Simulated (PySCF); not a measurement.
Two species compared at the same levels of theory.

First species: C5H8N2S.
Cartesian coordinates in Å at the GFN2-xTB level; atoms count from 1:
```xyz
16
C5H8N2S angstrom
C     -1.009   -1.388   -0.180
C     -0.528    0.005   -0.594
C     -1.329    1.094    0.122
C      0.929    0.156   -0.296
C      1.549    0.082    0.975
N      2.848    0.255    0.929
S      3.290    0.500   -0.615
N      1.803    0.385   -1.253
H     -0.429   -2.158   -0.684
H     -0.907   -1.525    0.894
H     -2.055   -1.512   -0.446
H     -0.652    0.120   -1.676
H     -0.977    2.081   -0.169
H     -1.231    0.996    1.201
H     -2.381    1.011   -0.138
H      1.070   -0.094    1.919
```

Second species: C₅H₈N₂S.
Atom-mapped SMILES: `[CH3:1][CH2:2][c:3]1[n:4][s:5][n:6][c:7]1[CH3:8]` (hydrogens: H9, H10, H11 on C1; H12, H13 on C2; H14, H15, H16 on C8)

Levels: PBE0/def2-SVPD for dipole moment, HOMO energy, LUMO energy, HOMO–LUMO gap, static isotropic polarisability and electronic spatial extent ⟨r²⟩ about the centre of nuclear charge; TDDFT PBE0/def2-SVPD for lowest singlet excitation; TDA PBE0/def2-SVPD for lowest triplet excitation (Tamm–Dancoff); GFN2-xTB for rotational constant A and rotational constant C. Geometries: GFN2-xTB. Each structure is a single optimised conformer of the isolated species, non-relativistic unless stated. Electronic properties by PySCF.

The conformers computed, where there is a choice (atom-mapped SMILES and torsion angles):
- `[CH3:1][CH:2]([CH3:3])[c:4]1[cH:5][n:6][s:7][n:8]1`: C1–C2–C4–C5 -61°
- `[CH3:1][CH2:2][c:3]1[n:4][s:5][n:6][c:7]1[CH3:8]`: C1–C2–C3–N4 90°

```
                                                         property    column X    column Y
                                                    dipole moment      2.52 D      2.22 D
                                                      HOMO energy    -7.37 eV    -7.67 eV
                                                      LUMO energy    -1.26 eV    -1.42 eV
                                                    HOMO–LUMO gap     6.11 eV     6.25 eV
                                        lowest singlet excitation     5.07 eV     5.03 eV
                         lowest triplet excitation (Tamm–Dancoff)     3.82 eV     3.92 eV
                                  static isotropic polarisability     88.8 au     88.0 au
electronic spatial extent ⟨r²⟩ about the centre of nuclear charge  1143 bohr²  1195 bohr²
                                            rotational constant A   2.761 GHz   4.116 GHz
                                            rotational constant C   1.057 GHz   1.062 GHz
```

Task: Which column belongs to which species?

Result: Column X is the second species and column Y the first. The first has 16 atoms and 68 electrons, the second 16 and 68.

Task: How does each property change from the first species to the second?

Result: dipole moment +0.30 D; HOMO energy +0.30 eV; LUMO energy +0.16 eV; HOMO–LUMO gap -0.14 eV; lowest singlet excitation +0.04 eV; lowest triplet excitation (Tamm–Dancoff) -0.10 eV; static isotropic polarisability +0.8 au; electronic spatial extent ⟨r²⟩ about the centre of nuclear charge -52 bohr²; rotational constant A -1.355 GHz; rotational constant C -0.005 GHz.

On the first: S1 lies 1.22 eV below the HOMO–LUMO gap; its leading configuration is HOMO−1→LUMO, weight 0.99. No computed singlet falls in the visible range (750 to 380 nm, 1.65 to 3.26 eV); S1 lies 1.77 eV above its blue end.

On the second: S1 lies 1.04 eV below the HOMO–LUMO gap; its leading configuration is HOMO−1→LUMO, weight 0.99. The vertical singlet–triplet gap S1 − T1 is 1.25 eV (TDDFT singlet less Tamm–Dancoff triplet; S1: HOMO−1→LUMO, weight 0.99; T1: HOMO→LUMO, weight 0.98).

Run times: of two timed runs behind this (TDDFT PBE0/def2-SVPD; inputs of 16 atoms), the shorter took 53 s of wall time and the longer 60 s, on one thread of Intel Xeon Platinum 8259CL (where recorded). Some hosts were shared with other jobs, which can slow a run.
